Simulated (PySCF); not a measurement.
Job file and geometry (Å, from GFN2-xTB) of an NMR shielding run on `F[CH]([Al@-]([CH3])([AsH3+])[C](F)(F)F)F`, C3H7AlAsF5, GIAO PBE0/pcSseg-1 NMR shielding, non-relativistic, gas phase in PySCF; density fitting, a coarse starting grid and PySCF grid level 2 are the driver's defaults:

```
$ OMP_NUM_THREADS=1 python probes_run.py task.json out

{"job": {"kind": "nmr", "xc": "PBE0", "basis": "pcSseg-1"}, "charge": 0, "multiplicity": 1}
C     -2.214025     0.052812     0.279189
Al    -0.265499     0.029537     0.599275
As     0.723769     0.059586    -1.803448
C      0.766565    -1.705771     0.893131
F     -0.219952    -2.245410     0.037036
F      1.890890    -1.692725     0.076958
C      0.970042     1.598007     1.082859
F      0.342957     2.500673     0.262822
F      1.829405     2.293189     1.806353
F     -0.152308     1.323426     2.054566
H     -2.470022    -0.414900    -0.681387
H     -2.632699     1.063977     0.269248
H     -2.779052    -0.498508     1.037835
H      0.342777     0.948968    -2.933485
H      0.745503    -1.148381    -2.660113
H      2.167152     0.321185    -1.985079
H      0.947499    -2.473631     1.654331
```

Problem. What does the program print?

Solution. 
```
coarse grid: 73032 points
cycle   1  E = -3094.5099171547  dE =  2.553e-01  |g| = 1.235e+00  |ddm| = 3.756e+00
cycle   2  E = -3094.2911418441  dE =  2.188e-01  |g| = 1.658e+00  |ddm| = 1.407e+00
cycle   3  E = -3094.7009914063  dE = -4.098e-01  |g| = 2.007e-01  |ddm| = 9.168e-01
cycle   4  E = -3094.7061963518  dE = -5.205e-03  |g| = 7.539e-02  |ddm| = 1.398e-01
cycle   5  E = -3094.7069399785  dE = -7.436e-04  |g| = 2.003e-02  |ddm| = 5.093e-02
cycle   6  E = -3094.7070000693  dE = -6.009e-05  |g| = 5.452e-03  |ddm| = 1.299e-02
cycle   7  E = -3094.7070041802  dE = -4.111e-06  |g| = 1.231e-03  |ddm| = 4.345e-03
final grid: 154216 points
cycle   8  E = -3094.7069326535  dE =  5.110e-08  |g| = 1.650e-03  |ddm| = 2.856e-03
cycle   9  E = -3094.7069321068  dE =  5.467e-07  |g| = 2.464e-03  |ddm| = 2.832e-03
cycle  10  E = -3094.7069331934  dE = -1.087e-06  |g| = 2.256e-04  |ddm| = 1.566e-03
cycle  11  E = -3094.7069332035  dE = -1.018e-08  |g| = 3.362e-05  |ddm| = 1.780e-04
cycle  12  E = -3094.7069332037  dE = -1.874e-10  |g| = 6.097e-06  |ddm| = 2.568e-05
converged SCF energy = -3094.7069332037

GIAO shielding tensors (ppm)
atom      isotropic    diamagn.    paramagn.     s11        s22        s33       span
  0 C      193.514     250.733     -57.218    187.240    194.823    198.480     11.240
  1 Al     489.342     789.584    -300.242    400.486    468.197    599.342    198.856
  2 As    1836.613    2878.525   -1041.912   1827.199   1834.658   1847.982     20.783
  3 C       43.967     249.649    -205.681     16.564     53.118     62.221     45.657
  4 F      308.148     477.684    -169.536    120.316    298.947    505.182    384.866
  5 F      301.343     475.586    -174.244    147.029    293.036    463.963    316.935
  6 C       15.476     254.749    -239.273    -28.465     19.695     55.199     83.664
  7 F      191.012     476.507    -285.495     34.906    258.542    279.588    244.682
  8 F      227.866     470.763    -242.897    125.102    267.580    290.916    165.813
  9 F      189.854     479.570    -289.716     17.022    252.800    299.739    282.717
 10 H       31.910      30.256       1.654     27.112     30.824     37.795     10.683
 11 H       31.679      29.019       2.660     26.977     29.263     38.795     11.818
 12 H       31.609      28.436       3.173     27.310     27.878     39.639     12.329
 13 H       28.506      29.304      -0.798     21.763     22.089     41.666     19.903
 14 H       28.423      29.564      -1.142     21.377     22.818     41.073     19.696
 15 H       28.501      29.536      -1.035     21.825     22.595     41.084     19.259
 16 H       24.819      28.491      -3.672     21.694     25.253     27.511      5.816
```

Relativistic effects, spin–orbit coupling among them, are left out; they matter for As and for the light atoms bonded to it.

Size and cost of the density-fitted run: 236 basis functions, 110 s wall time on 1 thread of an Arm Neoverse N1, shared host; peak memory 1.1 GiB.
